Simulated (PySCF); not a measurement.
## Dipole moment and polarisability of In(OMe)3

Compound: In(OMe)3, C₃H₉InO₃.
Structure used (PBE0-D3(BJ)/def2-SVP), in Å, numbered top down from 1:
```
atom  x, y, z in Å
In1    0.0017   -0.0423   -0.0393
O2     1.7097   -0.5031    0.8708
C3     2.8156    0.3546    0.8859
H4     3.0176    0.8440   -0.0859
H5     3.7136   -0.2330    1.1475
H6     2.7198    1.1567    1.6433
O7    -0.0790    1.5906   -1.1729
C8    -1.2439    2.0200   -1.8172
H9    -0.9846    2.8623   -2.4830
H10   -2.0173    2.3876   -1.1150
H11   -1.7169    1.2413   -2.4458
O12   -1.5690   -1.2550    0.1109
C13   -1.5813   -2.3672    0.9612
H14   -0.7268   -3.0535    0.8063
H15   -2.5024   -2.9444    0.7659
H16   -1.5911   -2.0925    2.0337
```

Level: CAM-B3LYP/def2-SVPD (PySCF), static field, nuclei fixed, core orbitals frozen in the response. The polarisability tensor in these axes (au):

```
x    92.50   5.21   7.43
y     5.21  87.27 -12.97
z     7.43 -12.97  75.86
```

Problem. Give the principal values, the mean and the anisotropy Δα = √{½[(α1 − α2)² + (α2 − α3)² + (α1 − α3)²]}.

Solution. Principal values 64.45, 95.26 and 95.91 au; mean 85.21 au = 12.63 Å³ = 14.05 × 10⁻⁴⁰ C²·m²/J; Δα = 31.14 au (37 % of the mean).

Problem. What is the dipole moment, and where does it point?

Solution. (-0.16, 0.19, 0.26) D, 0.36 D in size, pointing from the negative to the positive side. Measured along this direction, the outermost atoms are H4 and H5 at the negative end and H10 at the positive end.

Problem. Sum over states: ᾱ = Σ f/ω², ω in Eh. What share falls to these 10 lowest TDDFT singlets (eV, f)? 4.46, 0.0008; 4.47, 0.0007; 5.04, 0.0237; 5.07, 0.0724; 5.09, 0.0801; 5.92, 0.0019; 6.12, 0.0137; 6.13, 0.0145; 6.24, 0.1175; 6.26, 0.1134.

Solution. They add up to 10.09 au, 11.8 % of the 85.21 au; the largest single term is 2.29 au, from the state at 5.09 eV. Terms in order: 0.03, 0.03, 0.69, 2.08, 2.29, 0.04, 0.27, 0.29, 2.23, 2.15 au. Higher excitations give the rest. The strengths listed sum to 0.439.

Problem. Molar refractivity from α?

Solution. Lorentz–Lorenz: R = (4π/3)N_A α = 2.5225 cm³/(mol·Å³) × 12.63 Å³ = 31.9 cm³/mol, in the limit of long wavelengths.

Problem. Find the Langevin capture rate constant for H3+ (3.023 u) meeting this molecule (207.959 u), k = 2.342 × 10⁻⁹ cm³/s × √(α in Å³ / reduced mass in u).

Solution. The reduced mass is 2.98 u, so k = 4.82 × 10⁻⁹ cm³/s. The formula leaves out the permanent dipole, which adds to the capture rate.

Problem. Give the principal axes and the span of the nuclei along them.

Solution. Largest value along (0.50, 0.80, -0.33), where the nuclei span 6.49 Å; middle along (0.81, -0.29, 0.51), 6.66 Å; least along (-0.31, 0.52, 0.80), 1.84 Å. The strongest response doesn't lie along the longest of the three spans.

Problem. In a dilute gas of rigid molecules at 500 K, how does the orientational term μ²/3kT compare with the electronic polarisability?

Solution. In Gaussian units μ²/3kT = 0.62 Å³ against 12.63 Å³, a ratio of 0.05; the Debye molar polarisation (4π/3)N_A(α + μ²/3kT) is 33.4 cm³/mol, leaving out the vibrational part.

The structure is a single PBE0-D3(BJ)/def2-SVP conformer in the gas phase; no vibrational or solvent corrections. Atoms past krypton carry effective core potentials; spin–orbit coupling is left out.

Run time: the TDDFT CAM-B3LYP/def2-SVPD run behind this (16 atoms in its input) took 16 min of wall time on one thread of Intel Xeon at 2.5 GHz, with a peak memory of 1.5 GiB. The host was shared with other jobs.
